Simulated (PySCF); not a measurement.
Species: C6H10ClNSi.
Z-matrix (Å and degrees, GFN2-xTB geometry), rows numbered from 1:
```
C 
N   1  1.2522
C   2  1.4189  1  121.23
C   3  1.4965  2  111.24  1  -139.47
C   4  1.3258  3  122.25  2  -171.89
C   5  1.4994  4  122.00  3     2.59
C   6  1.5391  5  110.82  4    57.93
Si  7  1.9056  6  111.12  5   -53.00
Cl  8  2.0084  3  110.74  2    42.32
H   1  1.0974  2  124.35  3     1.58
H   1  1.0795  2  118.52  3  -178.34
H   3  1.1076  2  112.08  1   -16.67
H   4  1.0791  3  115.95  2     7.90
H   5  1.0797  4  120.42  3  -178.76
H   6  1.0946  5  109.55  4   -62.15
H   6  1.0911  5  110.28  4   179.52
H   7  1.0911  6  108.52  5    68.01
H   7  1.0896  6  109.14  5  -176.23
H   8  1.4658  3  109.09  2   -78.13
```

Computed at PBE0/pcSseg-1 (PySCF, non-relativistic), with Q(14N) = 0.02044 b, Q(35Cl) = −0.0817 b: N2, 14N (I = 1): χzz = -5.670 MHz, η = 0.434; Cl9, 35Cl (I = 3/2): χzz = -40.50 MHz, η = 0.040.

Question: Where would the pure quadrupole (NQR) lines of 14N at N2 fall for the rigid, isolated species?

Answer: From ν± = (3/4)|χ|(1 ± η/3) and ν0 = |χ|η/2: ν+ 4.867 MHz, ν− 3.637 MHz, ν0 1.229 MHz (imine nitrogen).

Question: Where would the pure quadrupole (NQR) lines of 35Cl at Cl9 fall for the rigid, isolated species?

Answer: From ν = (|χ|/2)√(1 + η²/3): ν = 20.26 MHz (silicon-bound chlorine). For 37Cl the ratio of quadrupole moments, 0.7881, gives 15.97 MHz.

Question: Apply the simplest Townes–Dailey estimate (no s hybridisation, no π bonding), ionic character = 1 − χzz/χ0, where χ0 is the coupling for one missing p electron along the bond: −109.74 MHz for 35Cl.

Answer: Cl9 on Si8: 1 − (-40.50)/(-109.74) = 0.63. In this model a purely covalent bond gives χ0 and a free halide ion gives zero; s hybridisation or π bonding, where present, is counted here as ionic character.

In a crystal, neighbours and librations shift these lines. GFN2-xTB bond lengths can be off by several hundredths of an ångström, more for odd bonds, and the gradients follow them. The basis is small and wasn't made for field gradients, so the couplings can be 20 % off.

The run behind these numbers computed NMR shieldings as well. Time: 2.3 min (with the writing of density and orbital grids); peak memory 1.1 GiB. Hardware: an Intel Xeon at 2.50 GHz with one thread, shared host.

One conformer stands for the species.
